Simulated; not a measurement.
Total energies of Mo(OMe)5 (C5H15MoO5) from the program at PBE0-D4/def2-TZVP, gas phase (1 Eh = 27.2114 eV = 2625.5 kJ/mol). The reference geometry is relaxed at r2SCAN-D4/def2-SVP.

```xyz
26

Mo    0.032    0.088    0.228
O    -0.855    0.084   -1.498
C    -2.048   -0.512   -1.923
H    -2.302   -1.387   -1.297
H    -1.961   -0.832   -2.978
H    -2.888    0.208   -1.861
O     1.005   -0.142    1.873
C     2.305    0.261    2.194
H     2.981    0.136    1.327
H     2.692   -0.334    3.041
H     2.320    1.328    2.490
O    -1.013   -1.423    0.660
C    -0.959   -2.289    1.776
H    -0.199   -1.960    2.503
H    -0.720   -3.310    1.432
H    -1.950   -2.309    2.262
O    -0.624    1.778    0.647
C    -1.294    2.771   -0.091
H    -0.689    3.694   -0.101
H    -2.263    2.993    0.388
H    -1.463    2.435   -1.129
O     1.673   -0.141   -0.675
C     1.983   -0.260   -2.045
H     2.420   -1.255   -2.237
H     2.732    0.505   -2.314
H     1.084   -0.127   -2.671
```

```csv
state,geometry,energy (Eh)
charge 0 doublet,reference,-643.57630
charge 1 singlet,reference,-643.31299
charge -1 triplet,reference,-643.60594
free Mo atom (septet),–,-68.10433
free O atom (triplet),–,-75.01860
free C atom (triplet),–,-37.80537
free H atom (doublet),–,-0.50104
```

In the def2 sets Mo takes a core potential; there is no spin–orbit coupling.

(1) Work out the vertical ionisation energy to the singlet.

(2) Work out the vertical electron affinity, to the triplet.

(3) Give the fundamental gap IE − EA, the Mulliken electronegativity (IE + EA)/2 and the hardness (IE − EA)/2.

(4) What is the binding energy per atom against free atoms?

(1) E(charge 1 singlet) − E(charge 0 doublet) = -643.31299 − (-643.57630) = 0.26331 Eh = 7.17 eV. For comparison, −ε of the highest occupied level of the spin that leaves is 5.66 eV at this level, 1.51 eV less.

(2) E(charge 0 doublet) − E(charge -1 triplet) = -643.57630 − (-643.60594) = 0.02964 Eh = 0.81 eV. The basis lacks diffuse functions, which makes affinities too small.

(3) From the values in Eh: IE − EA = 0.26331 − 0.02964 = 0.23367 Eh = 6.36 eV; (IE + EA)/2 = 3.99 eV; (IE − EA)/2 = 3.18 eV.

(4) Atoms: 1 × (-68.10433) + 5 × (-75.01860) + 5 × (-37.80537) + 15 × (-0.50104) = -639.73978 Eh. Binding: -639.73978 − (-643.57630) = 3.83652 Eh = 104.40 eV, or 4.02 eV for each of 26 atoms (no zero-point energy, no counterpoise term).

At PBE0-D4/def2-TZVP the highest occupied level of the charge -1 triplet lies above zero (up to 0.77 eV). By energy differences its removal costs 0.81 eV (vertical, to the charge 0 doublet, at PBE0-D4/def2-TZVP), and other spins of that charge weren't run; self-interaction error and the lack of diffuse functions both raise the level.

Cost: 3 timed runs behind this (PBE0-D4/def2-TZVP single point; inputs of 26 atoms) needed 22 to 46 s of wall time each, on 4 threads of Arm Neoverse V1. Launch command: `dft run in.yaml --threads 4 --pin off --events-out ev --progress --plain --max-ram 6963MiB`. The hosts were shared with other jobs. The program was a development build.
